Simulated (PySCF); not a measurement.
Chain-length series, n-germane silyl/silyl (end groups after the name). Isolated molecules, 0 K electronic values unless said otherwise. One relaxed conformer stands for each flexible species; it need not be the lowest. Strings in code marks are SMILES.

Calculation: PBE-D3(BJ)/def2-TZVP // r2SCAN-D4/def2-SVP (PySCF). 

```csv
n,species,HOMO–LUMO gap (eV)
2,`[SiH3][GeH2][GeH2][SiH3]` (Si–Ge–Ge–Si torsion 178°),5.37
3,"`[SiH3][GeH2][GeH2][GeH2][SiH3]` (Si–Ge–Ge–Ge torsion 175°, Ge–Ge–Ge–Si torsion 178°)",4.94
4,`[SiH3][GeH2][GeH2][GeH2][GeH2][SiH3]`,4.64
5,`[SiH3][GeH2][GeH2][GeH2][GeH2][GeH2][SiH3]`,4.41
6,`[GeH2]([GeH2][GeH2][GeH2][GeH2][SiH3])[GeH2][SiH3]`,4.23
7,`[SiH3][GeH2][GeH2][GeH2][GeH2][GeH2][GeH2][GeH2][SiH3]`,4.09
```

Fit the HOMO–LUMO gap to a + b/n by least squares and give the limit of the infinite chain.

a = 3.67 eV and b = 3.54 eV, with a largest residual of 0.09 eV. The limit a is a rough one, since the points don't lie on a straight line in 1/n: the gap of the longest chains falls faster than the fit, which lies above the last points.
